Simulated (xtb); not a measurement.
xtb input (GFN1-xTB):

```bash
xtb mol.xyz --gfn 1 --sp --chrg 0 --uhf 1
```
mol.xyz:
```
4

O      0.25400641     0.26960197     0.01038281
H     -0.60530210    -0.16674528    -0.00407789
H      0.89953523    -0.44384545    -0.02398374
H     -2.32628439    -1.54622504    -0.05500082
```

Output:

```
           -------------------------------------------------
          |                Calculation Setup                |
           -------------------------------------------------

molecular fragmentation (1/2 indicates fragments):
1112
# atoms in fragment 1/2:     3     1
 fragment masses (1/2) :       18.02        1.01
CMA distance (Bohr)    :   5.876
constraining FC (au)   :  0.0500

           -------------------------------------------------
          |                 G F N 1 - x T B                 |
           -------------------------------------------------

        Reference                      10.1021/acs.jctc.7b00118
      * Hamiltonian:
        H0-scaling (s, p, d)           1.850000    2.250000    2.000000
        zeta-weighting                 0.000000
      * Dispersion:
        s8                             2.400000
        a1                             0.630000
        a2                             5.000000
        s9                             0.000000
      * Repulsion:
        kExp                           1.500000
        rExp                           1.000000
      * Coulomb:
        alpha                          2.000000
        third order                    atomic
        anisotropic                    false
      * Halogen bond correction:
        rad-scale                      1.300000
        damping                        0.440000

          ...................................................
          :                      SETUP                      :
          :.................................................:
          :  # basis functions                  10          :
          :  # atomic orbitals                  10          :
          :  # shells                            8          :
          :  # electrons                         9          :
          :  # halogen bonds                     0          :
          :  max. iterations                   250          :
          :  Hamiltonian                  GFN1-xTB          :
          :  restarted?                      false          :
          :  GBSA solvation                  false          :
          :  PC potential                    false          :
          :  electronic temp.          300.0000000     K    :
          :  accuracy                    1.0000000          :
          :  -> integral cutoff          0.2500000E+02      :
          :  -> integral neglect         0.1000000E-07      :
          :  -> SCF convergence          0.1000000E-05 Eh   :
          :  -> wf. convergence          0.2000000E-04 e    :
          :  Broyden damping             0.4000000          :
          :  net charge                          0          :
          :  unpaired electrons                  1          :
          ...................................................

 iter      E             dE          RMSdq      gap      omega  full diag
   1     -6.2080190 -0.620802E+01  0.395E+00    7.56       0.0  T
   2     -6.2085761 -0.557040E-03  0.230E+00    7.50       1.0  T
   3     -6.2086192 -0.431565E-04  0.140E-01    7.39       1.0  T
   4     -6.2086431 -0.238612E-04  0.385E-03    7.38      13.0  T
   5     -6.2086431 -0.118479E-07  0.193E-03    7.38      25.9  T
   6     -6.2086431 -0.305117E-08  0.170E-04    7.38     294.9  T
   7     -6.2086431 -0.280984E-10  0.587E-07    7.38   85206.3  T

   *** convergence criteria satisfied after 7 iterations ***

         #    Occupation            Energy/Eh            Energy/eV
      -------------------------------------------------------------
         1        2.0000           -0.7544009             -20.5283
         2        2.0000           -0.6075681             -16.5328
         3        2.0000           -0.5448027             -14.8248
         4        2.0000           -0.4964758             -13.5098
         5        1.0000           -0.4215448             -11.4708 (HOMO)
         6                         -0.1503035              -4.0900 (LUMO)
         7                         -0.0941300              -2.5614
         8                         -0.0346573              -0.9431
         9                          0.3388338               9.2201
        10                          0.4576072              12.4521
      -------------------------------------------------------------
                  HL-Gap            0.2712413 Eh            7.3809 eV
             Fermi-level           -0.3724672 Eh          -10.1353 eV

 SCC (total)                   0 d,  0 h,  0 min,  0.001 sec
 SCC setup                      ...        0 min,  0.000 sec (  6.010%)
 Dispersion                     ...        0 min,  0.000 sec (  2.156%)
 classical contributions        ...        0 min,  0.000 sec (  1.297%)
 integral evaluation            ...        0 min,  0.000 sec ( 17.646%)
 iterations                     ...        0 min,  0.000 sec ( 42.074%)
 molecular gradient             ...        0 min,  0.000 sec ( 24.480%)
 printout                       ...        0 min,  0.000 sec (  5.795%)

         :::::::::::::::::::::::::::::::::::::::::::::::::::::
         ::                     SUMMARY                     ::
         :::::::::::::::::::::::::::::::::::::::::::::::::::::
         :: total energy              -6.172823092969 Eh    ::
         :: gradient norm              0.008141483288 Eh/a0 ::
         :: HOMO-LUMO gap              7.380852097602 eV    ::
         ::.................................................::
         :: SCC energy                -6.208643089427 Eh    ::
         :: -> electrostatic           0.050365049140 Eh    ::
         :: repulsion energy           0.036107962207 Eh    ::
         :: dispersion energy         -0.000287965749 Eh    ::
         :: halogen bond corr.         0.000000000000 Eh    ::
         :: add. restraining           0.000000000000 Eh    ::
         :: total charge               0.000000000000 e     ::
         :::::::::::::::::::::::::::::::::::::::::::::::::::::

           -------------------------------------------------
          |                Property Printout                |
           -------------------------------------------------

    * Orbital Energies and Occupations

         #    Occupation            Energy/Eh            Energy/eV
      -------------------------------------------------------------
         1        2.0000           -0.7544009             -20.5283
         2        2.0000           -0.6075681             -16.5328
         3        2.0000           -0.5448027             -14.8248
         4        2.0000           -0.4964758             -13.5098
         5        1.0000           -0.4215448             -11.4708 (HOMO)
         6                         -0.1503035              -4.0900 (LUMO)
         7                         -0.0941300              -2.5614
         8                         -0.0346573              -0.9431
         9                          0.3388338               9.2201
        10                          0.4576072              12.4521
      -------------------------------------------------------------
                  HL-Gap            0.2712413 Eh            7.3809 eV
             Fermi-level           -0.3724672 Eh          -10.1353 eV

  Mulliken/CM5 charges         n(s)   n(p)   n(d)
     1O    -0.66651 -0.99872   1.695  4.971  0.000
     2H     0.31692  0.48244   0.683  0.000  0.000
     3H     0.33175  0.49772   0.668  0.000  0.000
     4H     0.01783  0.01857   0.982  0.000  0.000

Wiberg/Mayer (AO) data.
largest (>0.10) Wiberg bond orders for each atom

 ---------------------------------------------------------------------------
     #   Z sym  total        # sym  WBO       # sym  WBO       # sym  WBO
 ---------------------------------------------------------------------------
     1   8 O    1.793 --     3 H    0.896     2 H    0.887
Note: The following floating-point exceptions are signalling: IEEE_DENORMAL
normal termination of xtb
     2   1 H    0.927 --     1 O    0.887
     3   1 H    0.897 --     1 O    0.896
     4   1 H    0.051
 ---------------------------------------------------------------------------

Topologies differ in total number of bonds
Writing topology from bond orders to xtbtopo.mol

 dipole moment from electron density (au)
     X       Y       Z
  -0.2446  -1.1231  -0.0475  total (Debye):    2.924

           -------------------------------------------------
          | TOTAL ENERGY               -6.172823092969 Eh   |
          | GRADIENT NORM               0.008141483288 Eh/α |
          | HOMO-LUMO GAP               7.380852097602 eV   |
           -------------------------------------------------

------------------------------------------------------------------------
------------------------------------------------------------------------
 total:
 SCF:
```
